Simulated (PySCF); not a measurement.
Intended: HCu, charge +1, doublet, at a GFN2-xTB geometry (such geometries of metal compounds can be far from the true shape) (the multiplicity is a formal guess), PBE0/def2-TZVP run with PySCF.

Here is a job for PySCF.
```python
from pyscf import gto, scf, dft

mol = gto.M(
    atom='''
Cu   -0.00000000   -0.00000000   -0.04926702
H     0.00000000    0.00000000    1.42874350
''',
    basis='def2-tzvp',
    charge=1,
    spin=1,
    verbose=3,
)

mf = dft.UKS(mol)
mf = mf.define_xc_('0.25*HF + 0.75*PBE, PBE', xctype='GGA')
mf.kernel()
```

It wrote (shortened):

```
converged SCF energy = -1624.15366459808  <S^2> = 0.75044416  2S+1 = 2.0004441
```

### Question
What went wrong, and how is it mended?

### Answer
The hybrid was given through define_xc_ with an HF term. The run ends without an error, but the exact-exchange term is dropped: -1624.15366 Eh against -1640.49559 Eh for the correct input. Mend: mf.xc = 'pbe0'.
```diff
 mf = dft.UKS(mol)
-mf = mf.define_xc_('0.25*HF + 0.75*PBE, PBE', xctype='GGA')
+mf.xc = 'pbe0'
 mf.kernel()
```
